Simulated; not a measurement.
Ligand exchange: CH5N + CH5GaO2 → H3NO + C2H7GaO

Gas-phase species: CH5N (methylamine) `CN`, singlet; CH5GaO2 `C[O][GaH][OH]`, singlet; H3NO (hydroxylamine) `NO`, singlet; C2H7GaO `C[O][GaH][CH3]`, singlet. The partners trade CH3 for OH: N–CH3 and Ga–OH bonds give way to N–OH and Ga–CH3.

Shapes, held fixed at every level: PBE0-D4/def2-TZVP. Flexible molecules stand in one conformer, not always the lowest. Programs: an electronic-structure code. The zero-point and thermal change to 298 K, harmonic and unscaled (PBE0-D4/def2-TZVP), is -2.9 kJ/mol.

```tsv
level	kind	ΔH(298 K) (kJ/mol)	less CCSD(T)/def2-TZVPP
r2SCAN-D4/def2-TZVPP	meta-GGA	+213.2	-4.8
B3LYP-D4/def2-TZVPP	global hybrid	+210.6	-7.4
r2SCAN0-D4/def2-TZVPP	global hybrid	+217.4	-0.6
wB97X-V/def2-TZVPP	range-separated hybrid	+211.2	-6.8
B2PLYP/def2-TZVPP	double hybrid	+220.5	+2.5
MP2/def2-TZVPP	perturbation theory	+230.1	+12.1
CCSD(T)/def2-SVP	coupled cluster or CI	+219.3	+1.3
CCSD(T)/def2-TZVPP	coupled cluster or CI	+218.0	0.0
```

The highest level, CCSD(T)/def2-TZVPP, gives ΔH(298 K) = +218.0 kJ/mol; the levels span +210.6 to +230.1. The column of differences is taken from that level and isn't an error. No measured value is set beside it here. Relativity is left out for Ga. Outer-core shells of Ga are correlated, in sets that cover them unevenly.

Cost: 32 timed runs behind this (inputs of 5 to 11 atoms) took 0.45 s to 6.3 min of wall time each (median 4.7 s), on 2 to 4 threads of AMD EPYC 7R13 (where recorded), plus one NVIDIA H100 GPU for 2 of the runs. Some hosts and some GPUs were shared with other jobs. The program was a development build.
